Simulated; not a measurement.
Correlation energies from several functionals, in hartree. Species: Ra23+ [Kr] 4d10 4f14 5s2 5p3; Re+ [Xe] 4f14 5d5 6s1; P3+ [Ne] 3s2. All-electron calculation, non-relativistic Kohn-Sham, PBE, spin-polarised, spherical densities, point nucleus. Program: a radial shooting solver on a logarithmic mesh with Libxc functionals. Every spin shell is full or empty, so the densities are truly spherical. Functionals are evaluated on that one density, not self-consistently.

functional,Ra23+,Re+,P3+
PW92,-7.6077,-7.6098,-1.0004
Wigner,-3.5338,-3.8553,-0.62903
Chachiyo,-7.5405,-7.5215,-0.98321
PBE,-4.2528,-4.4457,-0.44134
PBEsol,-4.7776,-4.9838,-0.52416
P86,-4.8607,-4.9944,-0.50753
PW91,-4.6240,-4.7758,-0.49138
AM05,-7.1808,-7.1665,-0.90128
TPSS,-4.2514,-4.4381,-0.44609
revTPSS,-4.2758,-4.4752,-0.45788
SCAN,-4.2865,-4.4949,-0.44725
B95,-5.5468,-5.5020,-0.53688
Tao-Mo,-4.1656,-4.3408,-0.40190

Run times: 3 timed runs behind this took 0.08 to 0.21 s of wall time each, on one thread (processor not recorded).
